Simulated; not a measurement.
C7H14 can be A, `C[C@@H]1CC[C@@H](C)C1`, or B, `C=C(C)CC(C)C`.

Isolated molecules relaxed with PBE0-D4/def2-TZVP; ΔE leaves out vibrations. CCSD(T)/CBS is the MP2 limit (def2-TZVPP, def2-QZVPP) plus CCSD(T) − MP2 in def2-TZVPP, frozen cores. Functionals use def2-TZVPP. B3LYP here is the variant with VWN-RPA as its local correlation; programs differ in this. One conformer a species, not always the lowest.

(1) Which is lower in electronic energy at CCSD(T)/CBS, and by how much? (Estimate.)

(2) Give E(B) − E(A) in kcal/mol with B3LYP, HF/def2-TZVPP, CCSD(T)/def2-SVP, CCSD(T)/def2-TZVPP, MP2/def2-TZVPP, B2PLYP, B3LYP-D4. (Best estimate.)

Largest T1 diagnostic: 0.009.

## Answers

(1) The calculation gave: A, by 14.2 kcal/mol.

(2) Computed: B3LYP 11.0, HF/def2-TZVPP 12.3, CCSD(T)/def2-SVP 15.6, CCSD(T)/def2-TZVPP 14.6, MP2/def2-TZVPP 16.3, B2PLYP 12.7, B3LYP-D4 11.4. None reverses the order clearly.

From PBE to PBE0 (25 % exact exchange), in def2-TZVPP and without D4, E(B) − E(A) moves by +2.9 kcal/mol. At CCSD(T), def2-SVP lies +1.4 kcal/mol from the extrapolated value and def2-TZVPP +0.3 kcal/mol.

Wall-clock times of runs on species here (21 atoms): PBE0-D4/def2-TZVPP single point (2 runs), 4.2 to 6 s each; CCSD(T)/def2-TZVPP single point (2 runs), 30 to 31 s each. They ran on one NVIDIA H100 GPU, with 2 threads of AMD EPYC 7R13. The hosts and some GPUs were shared with other jobs. The program was a development build.
